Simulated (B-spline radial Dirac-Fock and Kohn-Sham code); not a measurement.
## Auger decay of the 3p3/2 hole in Es

System: atomic einsteinium, configuration [Rn] 5f11 7s2.

Model: independent-particle radiative and Coulomb Auger rates from relativistic LDA hole-state orbitals, with Dirac-Fock energies. Program: a radial atomic solver. Kinetic energies are configuration averages from the vacuum level; the two-hole energies are estimated from single-hole states.

| transition | kinetic energy (eV) | width (meV) | share (%) |
| --- | --- | --- | --- |
| M3-M4N6 | – | 67.1 | 0.6 |
| M3-M4N7 | – | 68.1 | 0.6 |
| M3-M5N6 | – | 2920 | 24.9 |
| M3-M5N7 | – | 3550 | 30.3 |
| M3-M4O3 | 356.7 | 148 | 1.3 |
| M3-M5O1 | 431.5 | 342 | 2.9 |
| M3-M5O2 | 513.5 | 374 | 3.2 |
| M3-M5O3 | 605.2 | 345 | 2.9 |
| M3-M5O4 | 727.3 | 118 | 1.0 |
| M3-M5O5 | 741.5 | 178 | 1.5 |
| M3-M5P1 | 819.5 | 65.1 | 0.6 |
| M3-M5O6 | 875.4 | 158 | 1.4 |
| M3-M5O7 | 877.6 | 177 | 1.5 |
| M3-N1N3 | 2005.6 | 90.3 | 0.8 |
| M3-N2N3 | 2195.9 | 118 | 1.0 |
| M3-N3N3 | 2550.5 | 142 | 1.2 |
| M3-N3N4 | 2857.2 | 217 | 1.8 |
| M3-N3N5 | 2923.9 | 277 | 2.4 |
| M3-N2N7 | – | 76.1 | 0.6 |
| M3-N3N6 | – | 217 | 1.8 |
| M3-N3N7 | – | 247 | 2.1 |
| M3-N4N7 | – | 70.7 | 0.6 |
| M3-N6N7 | – | 264 | 2.2 |
| M3-N7N7 | – | 105 | 0.9 |

A dash stands for an energy that rests on an unreliable hole state.

Coster-Kronig rates are the weakest part of this model and often come out 1.5 to 2.5 times too large. The listed channels hold 88 % of the non-radiative rate. Summed by principal shells, of 11.7 eV in all: MMN 56.3 %, MNN 18.4 %, MMO 17.4 %, MNO 5.1 %, MMP 1.8 %, MNP 0.4 %.

Values without a named source are computed, but for edge energies of neutral atoms, which are taken from tables.
